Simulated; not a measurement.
The numbers below are computed, except where a source is named.
Ir, configuration [Xe] 4f14 5d7 6s2. Level of theory: scalar-relativistic Kohn-Sham, exchange-only B88, spin-polarised, spherical densities, point nucleus; open shells are filled with parallel spins first (spin-orbit coupling, left out, can overturn this in heavy ions) (a radial shooting solver on a logarithmic mesh with Libxc functionals).

Unscreened Slater integrals over Kohn-Sham orbitals (eV). They are taken over the spin-up orbitals.

integral     value
F0(6s,6s)   8.5729
F0(6s,5d)   10.170
G2(6s,5d)   2.6209
F0(6s,5p)   10.814
G1(6s,5p)  0.74361
F0(5d,5d)   14.504
F2(5d,5d)   7.3511
F4(5d,5d)   4.8055
F0(5d,5p)   17.030
F2(5d,5p)   8.1287
G1(5d,5p)   9.5956
G3(5d,5p)   5.9042
F0(5p,5p)   21.555
F2(5p,5p)   11.607

Derived for the open shells (J is the average intra-shell exchange parameter used in DFT+U). 5d: Racah B = F2/49 - 5 F4/441 = 0.09554 eV, C = 35 F4/441 = 0.3814 eV, C/B = 3.99, F4/F2 = 0.654, J = (F2 + F4)/14 = 0.8683 eV.

The run behind this took 0.36 s on one thread (processor not recorded).
